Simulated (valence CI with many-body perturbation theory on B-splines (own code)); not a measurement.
## Level structure of At³⁵⁺

Level of theory: relativistic CI+MBPT: four valence electrons over a frozen Dirac-Fock core [Kr] 4d10, radial functions for each j: 7 s, 7 p, 7 d, 7 f, 4 g, 2 h, with the one-electron correlation potential Σ1 (screened to all orders), the two-electron term Σ2, the three-electron term Σ3, Breit, model QED; selected single and double excitations, second order for the rest, scaled by the run's own slope (own B-spline code, finite nucleus).

No measured spectrum was set against this ion. As an estimate, large intervals hold to a few tenths of a per cent, small ones and those within an open d or f shell to about a per cent. Excitations out of the core, of the other parity, are not computed and may begin above about 213 eV (a cautious bound); beyond it only levels of the ground parity were kept, without lifetimes.

Levels 46 to 90 of 123, with energies above the lowest level, (4f5/2^4) J=4. "Leading %" is the weight of the configuration and term that name the level; weights of strongly mixed levels are sums over their largest components and can fall short. In the jj column 3d3/2^4 stands for four electrons in 3d with j = 3/2.

```tsv
No.	Configuration	Term	J	E (cm⁻¹)	Leading %	g	Leading jj
46	4f⁴	³H	4	212400	52	0.976	4f5/2^2 4f7/2^2 (66 %)
47	4f⁴	³G	4	216380	45	1.078	4f5/2^2 4f7/2^2 (51 %)
48	4f⁴	³F	3	216720	49	1.021	4f5/2^2 4f7/2^2 (68 %)
49	4f⁴	³H	5	217220	58	1.073	4f5/2^2 4f7/2^2 (80 %)
50	4f⁴	³I	5	220900	37	1.027	4f5/2^2 4f7/2^2 (42 %)
51	4f⁴	³F	2	228180	44	1.046	4f5/2^2 4f7/2^2 (50 %)
52	4f⁴	³G	3	230860	38	1.063	4f5/2^2 4f7/2^2 (60 %)
53	4f⁴	³D	1	234750	55	0.779	4f5/2 4f7/2^3 (97 %)
54	4f⁴	³L	9	235530	68	1.075	4f5/2 4f7/2^3 (99 %)
55	4f⁴	⁵D	0	237480	46		4f5/2^2 4f7/2^2 (81 %)
56	4f⁴	³F	3	237730	50	1.148	4f5/2 4f7/2^3 (84 %)
57	4f⁴	¹L	8	237870	51	1.056	4f5/2^2 4f7/2^2 (97 %)
58	4f⁴	³F	2	240420	42	1.088	4f5/2 4f7/2^3 (56 %)
59	4f⁴	³G	4	241020	56	1.016	4f5/2^2 4f7/2^2 (51 %)
60	4f⁴	³H	6	241310	50	1.081	4f5/2 4f7/2^3 (63 %)
61	4f⁴	³K	7	242490	68	1.051	4f5/2^2 4f7/2^2 (95 %)
62	4f⁴	³H	5	247070	40	1.027	4f5/2^2 4f7/2^2 (50 %)
63	4f⁴	³G	5	249350	43	1.100	4f5/2 4f7/2^3 (56 %)
64	4f⁴	¹G	4	250150	37	1.043	4f5/2 4f7/2^3 (54 %)
65	4f⁴	³H	6	256720	35	1.059	4f5/2^2 4f7/2^2 (55 %)
66	4f⁴	³F	3	259100	52	1.125	4f5/2^2 4f7/2^2 (57 %)
67	4f⁴	¹K	7	260080	51	1.050	4f5/2 4f7/2^3 (92 %)
68	4f⁴	¹D	2	263270	40	1.058	4f5/2 4f7/2^3 (56 %)
69	4f⁴	¹N	10	268740	66	1.029	4f5/2 4f7/2^3 (86 %)
70	4f⁴	³F	4	268770	36	1.145	4f5/2 4f7/2^3 (59 %)
71	4f⁴	³P	1	270660	63	1.294	4f5/2^2 4f7/2^2 (72 %)
72	4f⁴	¹G	4	275450	35	1.126	4f5/2 4f7/2^3 (63 %)
73	4f⁴	³H	6	277830	42	1.100	4f5/2 4f7/2^3 (56 %)
74	4f⁴	³K	8	282370	42	1.067	4f7/2^4 (85 %)
75	4f⁴	³H	5	285500	34	1.059	4f5/2 4f7/2^3 (64 %)
76	4f⁴	¹I	6	285920	43	1.032	4f5/2 4f7/2^3 (69 %)
77	4f⁴	³D	2	286040	42	1.123	4f5/2^2 4f7/2^2 (43 %)
78	4f⁴	³G	3	286350	59	0.907	4f5/2 4f7/2^3 (76 %)
79	4f⁴	³H	4	287300	29	1.033	4f5/2 4f7/2^3 (60 %)
80	4f⁴	³G	5	293800	48	1.102	4f5/2 4f7/2^3 (46 %)
81	4f⁴	¹D	2	302370	37	1.078	4f5/2^2 4f7/2^2 (40 %)
82	4f⁴	³G	3	302730	43	1.020	4f5/2 4f7/2^3 (65 %)
83	4f⁴	³K	8	303250	48	1.056	4f5/2 4f7/2^3 (93 %)
84	4f⁴	³I	7	313030	68	1.098	4f5/2 4f7/2^3 (94 %)
85	4f⁴	³G	5	318750	41	1.083	4f7/2^4 (62 %)
86	4f⁴	¹D	2	319040	33	1.050	4f7/2^4 (72 %)
87	4f⁴	³F	4	319530	44	1.084	4f5/2^2 4f7/2^2 (44 %)
88	4f⁴	³H	6	326100	46	1.069	4f5/2^2 4f7/2^2 (71 %)
89	4f⁴	³H	4	335030	37	1.010	4f7/2^4 (42 %)
90	4f⁴	¹F	3	340520	56	1.098	4f5/2 4f7/2^3 (84 %)
```

Where two levels of one J and parity lie close, their mixing, g and order are uncertain.

Time and hardware: the calculation behind this took 3.6 min of wall time on one thread of Intel Xeon at 2.3 GHz. The host was shared with other jobs.
